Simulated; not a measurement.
`[OH][Zn][N]([SiH3])[SiH3]` + `NB(O)[TeH]` → `[NH2][Zn][N]([SiH3])[SiH3]` + `OB(O)[TeH]`  (redistribution)

Gas-phase electronic energies from the program, PBE0-D4/def2-TZVP geometries. CBS: MP2 limit from def2 TZ/QZ plus the TZ coupled-cluster correction, frozen cores. Functionals use def2-TZVPP. B3LYP here is the variant with VWN-RPA as its local correlation; programs differ in this. HSE06 is defined as in plane-wave codes. def2 core potentials past Kr. For Te outer-core shells are correlated without core-valence functions, which leaves a few kJ/mol of doubt a bond. Scalar relativity is left out up to krypton. One conformer a species, not always the lowest.

```
             level  ΔE (kJ/mol)  difference from CCSD(T)/CBS
         revPBE-D4         -1.8                         -3.1
           BLYP-D4          0.0                         -1.3
         r2SCAN-D4         -4.3                         -5.6
            B97M-V         -2.1                         -3.4
           PBE0-D4         -2.1                         -3.4
          B3LYP-D4          0.2                         -1.1
        r2SCAN0-D4         -3.3                         -4.6
          HSE06-D4         -2.2                         -3.5
          BHLYP-D4          1.6                          0.3
      CAM-B3LYP-D4          0.7                         -0.6
           ωB97X-V          0.3                         -1.0
            B2PLYP         -0.1                         -1.4
          PBE-QIDH         -1.3                         -2.6
               PBE         -3.1                         -4.4
              BLYP         -0.7                         -2.0
            r2SCAN         -4.2                         -5.5
              PBE0         -2.2                         -3.5
             B3LYP         -0.2                         -1.5
           r2SCANh         -3.8                         -5.1
           r2SCAN0         -3.2                         -4.5
             HSE06         -2.3                         -3.6
             BHLYP          1.4                          0.1
         CAM-B3LYP          0.5                         -0.8
           LC-ωPBE          0.5                         -0.8
RPA@PBE/def2-TZVPP         -1.8                         -3.1
       HF/def2-SVP          4.5                          3.2
      MP2/def2-SVP         -1.0                         -2.3
     CCSD/def2-SVP          0.5                         -0.8
  CCSD(T)/def2-SVP         -1.3                         -2.6
     HF/def2-TZVPP          3.6                          2.3
    MP2/def2-TZVPP         -1.7                         -3.0
SCS-MP2/def2-TZVPP         -0.2                         -1.5
   CCSD/def2-TZVPP         -0.4                         -1.7
CCSD(T)/def2-TZVPP         -1.9                         -3.2
     HF/def2-QZVPP          5.3                          4.0
    MP2/def2-QZVPP          0.7                         -0.6
SCS-MP2/def2-QZVPP          2.1                          0.8
      HF/CBS(def2)          5.5                          4.2
     MP2/CBS(def2)          1.5                          0.2
    CCSD/CBS(def2)          2.8                          1.5
       CCSD(T)/CBS          1.3                            0
```

Largest T1 diagnostic among the species: 0.016.

Leaving LDA and LC-ωPBE aside and taking each functional with its dispersion term where it has one, the values spread over 5.9 kJ/mol, from r2SCAN-D4 to BHLYP-D4. In def2-TZVPP, CCSD(T) changes the Hartree–Fock value by −5.5 kJ/mol (the triples alone add −1.5 kJ/mol) and MP2 by −5.3 kJ/mol.

CCSD(T)/CBS has its own doubt, a few kJ/mol and more with outer-core shells, so smaller differences from it don't rank the levels.

Wall-clock times of runs on species here (7 to 13 atoms): revPBE-D4/def2-TZVPP single point (4 runs), 1.2 to 3.7 s each on 2 to 4 threads; PBE0-D4/def2-TZVPP single point (4 runs), 2.1 to 7 s each on 2 to 4 threads; BHLYP-D4/def2-TZVPP single point (4 runs), 2.1 to 7.5 s each on 2 to 4 threads; r2SCAN-D4/def2-TZVPP single point (4 runs), 2.4 to 9 s each on 2 to 4 threads; MP2/def2-QZVPP single point (2 runs), 17 s each on 2 threads; CCSD(T)/def2-TZVPP single point (2 runs), 1.8 to 2 min each on 2 threads. They ran on various AMD EPYC and Arm Neoverse processors (where recorded). Some hosts were shared, and the program was a development build.
